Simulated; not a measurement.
Reactions of CH6GeOSi, SMILES `[CH3][GeH]1[O][SiH2]1`.

Computed with an electronic-structure code on PBE0-D4/def2-TZVP structures; ΔE is electronic, products minus reactants. CCSD(T)/CBS is the MP2 limit (def2-TZVPP, def2-QZVPP) plus CCSD(T) − MP2 in def2-TZVPP, frozen cores. Elements past krypton have def2 core potentials. For Ge, Hf outer-core shells are correlated without core-valence functions, which leaves a few kJ/mol of doubt a bond. Scalar relativity is left out up to krypton. One conformer a species, not always the lowest.

| reaction | HF/CBS(def2) (kJ/mol) | CCSD(T)/CBS(def2) (kJ/mol) |
| --- | --- | --- |
| `[CH3][GeH]1[O][SiH2]1` + `C#CCCF` → `F[CH2][GeH]1[O][SiH2]1` + `C#CCC` | 35 | 33 |
| `[CH3][GeH]1[O][SiH2]1` + `C[NH][AlH][NH2]` → `C[N](C)[AlH][NH2]` + `[O]1[SiH2][GeH2]1` | 64 | 69 |
| `[CH3][GeH]1[O][SiH2]1` + `[CH3][Al]([NH2])[NH2]` → `[NH2][GeH]1[O][SiH2]1` + `[CH3][Al]([CH3])[NH2]` | 71 | 70 |
| `[CH3][GeH]1[O][SiH2]1` + `C[NH][Hf]([Cl])([O]C)[N](C)C` → `C[O][Hf]([Cl])([N](C)C)[N](C)C` + `[O]1[SiH2][GeH2]1` | 64 | 62 |

Largest T1 diagnostic: 0.014, for `[O]1[SiH2][GeH2]1`.

Wall times of runs on species here: PBE0-D4/def2-TZVP vibrational analysis (9 runs), 62 s to 3.1 min each. They ran on 2 to 4 threads of various AMD EPYC, Arm Neoverse and Intel Xeon processors (where recorded). Some shared hosts; development build.
